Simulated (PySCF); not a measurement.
C₃H₄BF₃, SMILES C/C(=C/F)B(F)F. Atoms are numbered in the order given.

```xyz
11

C      2.0216    -0.5499     0.2643
C      0.6817     0.1199     0.0574
C      0.6175     1.4485    -0.0882
F     -0.5185     2.1140    -0.2753
B     -0.6019    -0.7608     0.0180
F     -0.4919    -2.0788     0.1599
F     -1.8244    -0.2820    -0.1490
H      2.0432    -1.1010     1.2180
H      2.8480     0.1778     0.2728
H      2.2220    -1.2838    -0.5324
H      1.4844     2.1217    -0.0697
```
Charge 0, spin multiplicity 1.

Coordinates come from a ωB97X-D3(BJ)/def2-SVP optimisation. The structure was generated by enumeration; whether it is a known compound was not checked. Other conformers were not sampled.

These are PBE/def2-TZVP (PySCF) values and carry that method's errors.

ESP charges are fitted to the potential on shells at 1.4 to 2.0 van der Waals radii. Atomic charges (e):

```json
[
 {"atom": "C1", "ESP fit": "-0.59", "IAO": "(withheld)", "meta-Löwdin": "-0.33"},
 {"atom": "C2", "ESP fit": "-0.02", "IAO": "(withheld)", "meta-Löwdin": "-0.17"},
 {"atom": "C3", "ESP fit": "-0.05", "IAO": "(withheld)", "meta-Löwdin": "0.19"},
 {"atom": "F4", "ESP fit": "-0.11", "IAO": "-0.23", "meta-Löwdin": "-0.22"},
 {"atom": "B5", "ESP fit": "0.60", "IAO": "(withheld)", "meta-Löwdin": "0.57"},
 {"atom": "F6", "ESP fit": "-0.26", "IAO": "-0.30", "meta-Löwdin": "-0.27"},
 {"atom": "F7", "ESP fit": "-0.26", "IAO": "-0.29", "meta-Löwdin": "-0.26"},
 {"atom": "H8", "ESP fit": "0.18", "IAO": "0.16", "meta-Löwdin": "0.13"},
 {"atom": "H9", "ESP fit": "0.17", "IAO": "0.15", "meta-Löwdin": "0.12"},
 {"atom": "H10", "ESP fit": "0.18", "IAO": "0.16", "meta-Löwdin": "0.13"},
 {"atom": "H11", "ESP fit": "0.17", "IAO": "0.15", "meta-Löwdin": "0.12"}
]
```

Question: Complete the blanks. (An estimate is asked for; the answer gives what the named calculation found.)

Answer: 
- C1, IAO: -0.42
- C2, IAO: -0.23
- C3, IAO: 0.18
- B5, IAO: 0.67

Computed Mayer and Wiberg (Löwdin basis) orders of the bonds:
```json
[
 {"bond": "C1–C2", "Mayer": "0.94", "Wiberg": "1.20"},
 {"bond": "C2–C3", "Mayer": "1.73", "Wiberg": "1.87"},
 {"bond": "C3–F4", "Mayer": "1.14", "Wiberg": "1.80"},
 {"bond": "C2–B5", "Mayer": "1.03", "Wiberg": "1.13"},
 {"bond": "B5–F6", "Mayer": "1.22", "Wiberg": "2.08"},
 {"bond": "B5–F7", "Mayer": "1.26", "Wiberg": "2.11"},
 {"bond": "C1–H8", "Mayer": "0.95", "Wiberg": "0.88"},
 {"bond": "C1–H9", "Mayer": "0.97", "Wiberg": "0.89"},
 {"bond": "C1–H10", "Mayer": "0.95", "Wiberg": "0.88"},
 {"bond": "C3–H11", "Mayer": "0.98", "Wiberg": "0.86"}
]
```
